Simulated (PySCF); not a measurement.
Several structures and their simulated spectra, in scrambled order.

A. SMILES C#C[Si@]1(C)C[C@H](CO)C1
B. SMILES Fc1cccc(-n2nccn2)c1
C. SMILES COc1ccnnn1
D. `C#C[C@](C)([SiH2]C)C(C)=O`

Spectrum 1. ¹H NMR (300 MHz, computed): δ 4.26 (m, 1H), 4.21 (m, 1H), 2.59 (s, 3H), 2.12 (s, 1H), 1.56 (s, 3H), 0.17 (m, 3H). ¹³C{¹H} NMR (computed): δ 213.7 (C), 91.6 (C), 82.7 (CH), 40.9 (C), 33.6 (CH3), 21.7 (CH3), -9.1 (CH3).

Spectrum 2. ¹H NMR (300 MHz, computed): δ 3.83 (d, 2H), 2.43 (m, 1H), 2.18 (s, 1H), 1.70 (m, 2H), 1.60 (m, 2H), 1.12 (br s, 1H), 0.42 (s, 3H). ¹³C{¹H} NMR (computed): δ 106.6 (CH), 91.1 (C), 73.0 (CH2), 34.8 (CH), 21.0 (CH2), 1.2 (CH3).

Spectrum 3. ¹H NMR (300 MHz, computed): δ 8.97 (d, J = 6.7 Hz, 1H), 6.79 (d, J = 6.7 Hz, 1H), 4.48 (s, 3H). ¹³C{¹H} NMR (computed): δ 169.3 (C), 152.8 (CH), 110.8 (CH), 56.9 (CH3).

Spectrum 4. ¹H NMR (300 MHz, computed): δ 8.49 (d, 1H), 8.45 (m, 1H), 7.88 (s, 2H), 7.76 (m, 1H), 7.27 (m, 1H). ¹³C{¹H} NMR (computed): δ 173.5 (C), 145.3 (C), 140.3 (CH), 136.1 (CH), 120.2 (CH), 119.0 (CH), 111.8 (CH).

[PySCF 2.14.0 with density-fitted response routines: geometry: GFN2-xTB; B3LYP/pcJ-1 coupling constants (spin–dipole term left out of most H,H and C,H couplings); σ from GIAO-PBE0/pcSseg-1; single conformer; non-relativistic; one averaged value for each set of equivalent atoms; no solvent model]

Chemical shifts δ = σref − σ; ¹H (σ = 31.72 ppm), ¹³C (σ = 186.93 ppm) against TMS, all at this level. Multiplet labels drop J under 1 Hz and among equivalent protons, and merge close values. Unscaled 3J(H,H) run several per cent high. Splittings of carbon signals by F and P are missing where no couplings were computed. Where no couplings were computed, multiplicities follow the n + 1 count of equivalent neighbours, and m marks all less simple cases (inequivalent or close neighbours, rings, F or P nearby). Shifts are as computed. Against solution values, carbons near 30 ppm lie about +3 ppm off and those near 130 ppm about +5 ppm. Of 1211 compounds with measured shifts, 218 miss one by over three times the rms of a fit or turn the order of signals round; such compounds aren't used in these exercises. OH and NH positions are gas-phase values without hydrogen bonding to other molecules.

Question: Match each spectrum to its structure.

Answer: 1–D, 2–A, 3–C, 4–B.

- Spectrum 1 (D): 7 ¹³C signals; δC 213.7 is a ketone carbonyl carbon; δC 91.6 is an alkyne carbon.
- Spectrum 2 (A): 6 ¹³C signals; δC 91.1 is an alkyne carbon; δC 73.0 is an sp3 CH2 bonded to O.
- Spectrum 3 (C): 4 ¹³C signals; δC 169.3 is an aromatic carbon bearing oxygen; δC 152.8 is an aromatic CH next to a ring nitrogen.
- Spectrum 4 (B): 7 ¹³C signals; δC 173.5 is an aromatic carbon bearing fluorine; δC 145.3 is an aromatic carbon bearing nitrogen.

Wall-clock times: PBE0/pcSseg-1 NMR shielding (4 runs, 13 to 21 atoms), 49 s to 2.3 min each; B3LYP/pcJ-1 indirect spin-spin coupling (13 atoms), 2.7 min. They ran on one thread of various Arm Neoverse and Intel Xeon processors (where recorded). Each time covers all that its run computed. Some hosts were shared with other jobs.
